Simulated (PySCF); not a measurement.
Species: C6H4BF3.
Geometry (GFN2-xTB, Å), atoms numbered from 1 in this order:
```
atom  x, y, z in Å
F1     2.9087    1.5898    0.0068
B2     2.3824    0.3810    0.0198
F3     3.2704   -0.5941    0.0475
C4     0.8476    0.1252    0.0051
C5     0.3322   -1.1759    0.0191
C6    -1.0315   -1.4050    0.0078
C7    -1.9186   -0.3419   -0.0176
C8    -1.4080    0.9450   -0.0320
F9    -2.2649    1.9844   -0.0567
C10   -0.0511    1.1963   -0.0215
H11    1.0198   -2.0072    0.0395
H12   -1.4103   -2.4156    0.0189
H13   -2.9865   -0.4952   -0.0257
H14    0.3091    2.2128   -0.0332
```

The closed-shell ground state was solved at several levels (PySCF, density fitting, gas phase, non-relativistic).

```csv
level,basis functions,total energy (Eh),HOMO (eV),LUMO (eV),gap (eV),dipole (D)
CAM-B3LYP/def2-SVPD,241,-554.9635,-8.94,-0.75,8.19,2.20
PBE0/pcSseg-1,190,-554.9158,-7.69,-1.77,5.92,2.12
```

Q: What might PBE0/def2-SVPD (241 basis functions) give for the same quantities?

A: Total energy -554.5832 Eh, HOMO -7.72 eV, LUMO -1.82 eV, gap 5.90 eV, dipole 2.19 D.

Q: Over all these levels, which gives the widest orbital gap and which the narrowest?

A: CAM-B3LYP/def2-SVPD (range-separated hybrid) has the widest, 8.19 eV, and PBE0/def2-SVPD (global hybrid, 25 % exact exchange) the narrowest, 5.90 eV. The two share the basis. From the narrowest to the widest the HOMO moves by -1.22 eV and the LUMO by +1.07 eV.

Q: How far do the dipole and the HOMO energy spread over the levels?

A: The dipole runs from 2.12 to 2.20 D (mean 2.17 D) and the HOMO from -8.94 to -7.69 eV.

Wall times with 14 atoms in the input: PBE0/pcSseg-1 NMR shielding, 40 s on one thread of Arm Neoverse V1; TDDFT PBE0/def2-SVPD, 64 s on one thread of Arm Neoverse V1; TDDFT CAM-B3LYP/def2-SVPD, 2.6 min on one thread of Intel Xeon at 2.5 GHz. This isn't a like-for-like benchmark. The hosts were shared, so the times are rough.
